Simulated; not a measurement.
Ga3+, configuration [Ar] 3d10. All-electron calculation, non-relativistic Kohn-Sham, PBE, spin-unpolarised, spherical densities, point nucleus. Program: a radial shooting solver on a logarithmic mesh with Libxc functionals.

Normalised radial functions P(r) = r R(r), r in bohr:

r,1s
0.006029,1.6999
0.006798,1.8715
0.007665,2.0542
0.008573,2.2339
0.009666,2.4350
0.0109,2.6427
0.01229,2.8544
0.01385,3.0662
0.01562,3.2736
0.01761,3.4710
0.01986,3.6518
0.02239,3.8085
0.02504,3.9259
0.02824,4.0126
0.03184,4.0509
0.0359,4.0331
0.04047,3.9530
0.04563,3.8070
0.05145,3.5947
0.05801,3.3196
0.06541,2.9900
0.07316,2.6444
0.08249,2.2493
0.093,1.8474
0.1049,1.4587
0.1182,1.1021
0.1333,0.7923
0.1503,0.5387
0.1695,0.3441
0.1911,0.2048
0.2137,0.1176
0.241,0.0596
0.2717,0.0273
0.3063,0.0112
0.3454,0.0041
0.3894,0.0013
0.4391,0.0003
0.495,0.0001
0.5582,0.0000
0.6243,0.0000
0.7039,0.0000
0.7936,0.0000
0.8948,0.0000
1.009,0.0000
1.138,0.0000
1.283,0.0000
1.446,0.0000
1.63,0.0000
1.824,0.0000
2.056,0.0000
2.318,0.0000
2.614,0.0000
2.947,0.0000

1s: eigenvalue -10125.5 eV, 0 radial nodes, <r> = 0.0494 bohr, 90 % of the charge inside 0.0880 bohr.

Run time: the run behind this took 0.08 s of wall time on one thread (processor not recorded).
